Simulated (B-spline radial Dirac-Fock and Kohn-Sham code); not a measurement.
**Electron momentum distribution of Bh⁶¹⁺: Compton profiles**

System: the Bh⁶¹⁺ ion, [Kr] 4d10 (predicted ground configuration).

These are calculated numbers from a radial B-spline solver; the model is the impulse approximation on Dirac-Fock orbitals of the configuration average with a finite nucleus. pz is in atomic units of momentum; subshell profiles are per electron, for a selection of subshells; open shells are spread over both j values by their weights.

```
 pz   J total  J 1s1/2   J 3p1/2   J 3p3/2   J 4d5/2
  0     1.499  0.00570    0.0263    0.0307    0.0422
0.8     1.494  0.00570    0.0263    0.0307    0.0422
  1     1.492  0.00570    0.0263    0.0307    0.0422
1.2     1.488  0.00570    0.0263    0.0307    0.0422
1.4     1.485  0.00570    0.0263    0.0307    0.0422
1.6     1.480  0.00570    0.0263    0.0307    0.0422
1.8     1.475  0.00570    0.0263    0.0307    0.0422
  2     1.470  0.00570    0.0263    0.0307    0.0422
2.5     1.453  0.00570    0.0263    0.0307    0.0421
  3     1.432  0.00570    0.0263    0.0306    0.0421
  4     1.377  0.00569    0.0262    0.0304    0.0417
  5     1.305  0.00568    0.0260    0.0300    0.0408
  7     1.118  0.00566    0.0252    0.0284    0.0362
 10    0.8126  0.00561    0.0226    0.0238    0.0228
 15    0.4795  0.00549    0.0154    0.0132   0.00552
 20    0.3236  0.00533   0.00817   0.00542   0.00259
 30    0.1587  0.00491   0.00165   0.00148   0.00189
 40   0.08201  0.00440  0.000924   0.00138  0.000708
 60   0.02807  0.00333  0.000731  0.000619  7.46e-05
100  0.007214  0.00169  0.000180  6.62e-05  1.81e-06
```

J(0) = 1.499. The 4d5/2 subshell gives the largest part, 17 %.

Mean momentum ⟨p⟩ by subshell (a.u.): 1s1/2 155, 2s1/2 54.8, 2p1/2 70.1, 2p3/2 49.5, 3s1/2 26.4, 3p1/2 31.2, 3p3/2 25.3, 3d3/2 30.2, 3d5/2 28.7, 4s1/2 15.4, 4p1/2 17.3, 4p3/2 15.1, 4d3/2 17.0, 4d5/2 16.5.
